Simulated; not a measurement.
Reactions of CF3GeN (`N#[C][Ge]([F])([F])[F]`).

Program: an electronic-structure code. Geometries: PBE0-D4/def2-TZVP. ΔE: electronic, gas phase. CCSD(T)/CBS is the MP2 limit (def2-TZVPP, def2-QZVPP) plus CCSD(T) − MP2 in def2-TZVPP, frozen cores. This one scheme is used for every species. DFT in def2-TZVPP. Elements past krypton have def2 core potentials. For Br, Ga, Ge, Se, Sn outer-core shells are correlated without core-valence functions, which leaves a few kJ/mol of doubt a bond. Scalar relativity is left out up to krypton. One conformer a species, not always the lowest.

```tsv
reaction	PBE0-D4 (kJ/mol)	MP2/CBS(def2) (kJ/mol)	HF/CBS(def2) (kJ/mol)	B2PLYP (kJ/mol)	CCSD(T)/CBS(def2) (kJ/mol)
`N#[C][Ge]([F])([F])[F]` + `N#[C][Sn]([F])([Cl])[Cl]` → `N#[C][Ge]([F])([F])[C]#N` + `[F][Sn]([F])([Cl])[Cl]`	18	20	27	19	19
`N#[C][Ge]([F])([F])[F]` + `[OH][GaH2]` → `N#C[O][GaH2]` + `[F][GeH]([F])[F]`	21	49	24	34	46
`N#[C][Ge]([F])([F])[F]` + `N#CCF` → `[F][Ge]([F])([F])[F]` + `N#CCC#N`	-126	-136	-131	-126	-126
`N#[C][Ge]([F])([F])[F]` + ethanol → `CCOC#N` + `[F][GeH]([F])[F]`	37	57	47	47	56
`N#[C][Ge]([F])([F])[F]` + `N#C[SiH](F)F` → `[F][GeH]([F])[F]` + `N#C[Si](F)(F)C#N`	-33	-33	-26	-31	-31
`N#[C][Ge]([F])([F])[F]` + `C[Si](O)([SiH3])Cl` → `[F][Ge]([F])([F])[SiH3]` + `C[Si](O)(Cl)C#N`	-89	-94	-90	-93	-90
`N#[C][Ge]([F])([F])[F]` + `C[SiH]1C[Se]1` → `[CH3][Ge]([F])([F])[C]#N` + `F[SiH]1C[Se]1`	-85	-91	-87	-88	-92
`N#[C][Ge]([F])([F])[F]` + `NB(O)[SeH]` → `[F][Ge]([F])([F])[SeH]` + `N#CB(N)O`	-89	-79	-83	-85	-80
`N#[C][Ge]([F])([F])[F]` + `C#[C][SnH2][F]` → `C#[C][Ge]([F])([F])[F]` + `N#[C][SnH2][F]`	-27	-27	-30	-26	-28
`N#[C][Ge]([F])([F])[F]` + `BrBBr` → `N#[C][GeH]([F])[F]` + `FB(Br)Br`	-83	-76	-73	-78	-76
```

Largest T1 diagnostic: 0.015, for `N#C[O][GaH2]`.

Wall-clock times of runs on species here (4 to 12 atoms): PBE0-D4/def2-TZVPP single point (29 runs), 0.8 to 16 s each; MP2/def2-QZVPP single point (24 runs), 4.4 to 52 s each; PBE0-D4/def2-TZVP relaxation (29 runs), 6 to 92 s each; PBE0-D4/def2-TZVP vibrational analysis (26 runs), 7 s to 3.9 min each. They ran on 2 to 4 threads of various AMD EPYC, Arm Neoverse and Intel Xeon processors (where recorded). Some hosts were shared, so the times are rough. The program was a development build.
